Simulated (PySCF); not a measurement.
BO (SMILES [B]=O), doublet, geometry from GFN2-xTB; B3LYP/def2-SVP, IEF-PCM(water) (PySCF).

Input for PySCF:
```python
from pyscf import gto, scf, dft, solvent

mol = gto.M(
    atom='''
B    -0.000000   -0.000000   -0.729159
O     0.000000    0.000000    0.455724
''',
    basis='def2-svp',
    charge=0,
    spin=1,
    verbose=4,
)

mf = dft.UKS(mol)
mf.xc = 'b3lyp'
mf = mf.PCM()
mf.with_solvent.method = 'IEF-PCM'
mf.with_solvent.eps = 78.3553
mf.kernel()
```

Predict the main parts of the log of this PySCF run.


```
PySCF version 2.14.0

[INPUT] verbose = 4
[INPUT] num. atoms = 2
[INPUT] num. electrons = 13
[INPUT] charge = 0
[INPUT] spin (= nelec alpha-beta = 2S) = 1
[INPUT] symmetry False subgroup None
[INPUT] Mole.unit = angstrom
[INPUT] Symbol           X                Y                Z      unit          X                Y                Z       unit  Magmom
[INPUT]  1 B      0.000000000000   0.000000000000  -0.729159000000 AA    0.000000000000   0.000000000000  -1.377910811262 Bohr   0.0
[INPUT]  2 O      0.000000000000   0.000000000000   0.455724000000 AA    0.000000000000   0.000000000000   0.861193548391 Bohr   0.0

nuclear repulsion = 17.8642857031454
number of shells = 12
number of NR pGTOs = 48
number of NR cGTOs = 28
basis = def2-svp
ecp = {}

******** <class 'pyscf.solvent._attach_solvent.PCMUKS'> ********
method = PCMUKS
initial guess = minao
damping factor = 0
level_shift factor = 0
DIIS = <class 'pyscf.scf.diis.CDIIS'>
diis_start_cycle = 1
diis_space = 8
diis_damp = 0
SCF conv_tol = 1e-09
SCF conv_tol_grad = None
SCF max_cycles = 50
direct_scf = True
direct_scf_tol = 1e-13
number electrons alpha = 7  beta = 6
XC library pyscf.dft.libxc version 7.1.2
    S. Lehtola, C. Steigemann, M. J. T. Oliveira, and M. A. L. Marques,  SoftwareX 7, 1–5 (2018)
XC functionals = b3lyp
    P. J. Stephens, F. J. Devlin, C. F. Chabalowski, and M. J. Frisch,  J. Phys. Chem. 98, 11623 (1994)
radial grids:
    Treutler-Ahlrichs [JCP 102, 346 (1995); DOI:10.1063/1.469408] (M4) radial grids

becke partition: Becke, JCP 88, 2547 (1988); DOI:10.1063/1.454033
pruning grids: <function nwchem_prune>
grids dens level: 3
symmetrized grids: False
atomic radii adjust function: <function treutler_atomic_radii_adjust>
small_rho_cutoff = 0
******** <class 'pyscf.solvent.pcm.PCM'> (In testing) ********

WARN: PCM is an experimental feature. It is still in testing.
Features and APIs may be changed in the future.

lebedev_order = 29 (302 grids per sphere)
eps = 78.3553
frozen = False
Set gradient conv threshold to 3.16228e-05
tot grids = 28128
PCM E_diel = -5.78456760624231e-05
Solvent Energy = -5.78456760624231e-05
init E= -100.063367712167

PCM E_diel = -0.0214302420557871
Solvent Energy = -0.0214302420557871
cycle= 1 E= -99.7920362738259  delta_E= 0.271  |g|= 0.617  |ddm|= 1.34
PCM E_diel = -0.083355664621745
Solvent Energy = -0.083355664621745
cycle= 2 E= -98.5922674488426  delta_E=  1.2  |g|= 1.69  |ddm|= 1.35
PCM E_diel = -0.00655772547400038
Solvent Energy = -0.00655772547400038
cycle= 3 E= -99.9524269878511  delta_E= -1.36  |g|= 0.0609  |ddm|= 1.08
PCM E_diel = -0.00441102986888112
Solvent Energy = -0.00441102986888112
cycle= 4 E= -99.954987208112  delta_E= -0.00256  |g|= 0.0133  |ddm|= 0.0971
PCM E_diel = -0.00471654328553142
Solvent Energy = -0.00471654328553142
cycle= 5 E= -99.9551272882478  delta_E= -0.00014  |g|= 0.00312  |ddm|= 0.0236
PCM E_diel = -0.00473579690577077
Solvent Energy = -0.00473579690577077
cycle= 6 E= -99.9551467475207  delta_E= -1.95e-05  |g|= 0.00125  |ddm|= 0.00677
PCM E_diel = -0.00474138046715577
Solvent Energy = -0.00474138046715577
cycle= 7 E= -99.9551515026808  delta_E= -4.76e-06  |g|= 0.000365  |ddm|= 0.00405
PCM E_diel = -0.0047416248908221
Solvent Energy = -0.0047416248908221
cycle= 8 E= -99.9551518827922  delta_E= -3.8e-07  |g|= 7.81e-05  |ddm|= 0.00129
PCM E_diel = -0.00474104767730836
Solvent Energy = -0.00474104767730836
cycle= 9 E= -99.9551518913397  delta_E= -8.55e-09  |g|= 2.05e-05  |ddm|= 0.000173
PCM E_diel = -0.00474140836390392
Solvent Energy = -0.00474140836390392
cycle= 10 E= -99.9551518916  delta_E= -2.6e-10  |g|= 4.94e-07  |ddm|= 2.42e-05
PCM E_diel = -0.00474140006105422
Solvent Energy = -0.00474140006105422
Extra cycle  E= -99.9551518916001  delta_E= -8.53e-14  |g|= 4.78e-07  |ddm|= 8.77e-07
converged SCF energy = -99.9551518916001  <S^2> = 0.75665195  2S+1 = 2.0066409
```
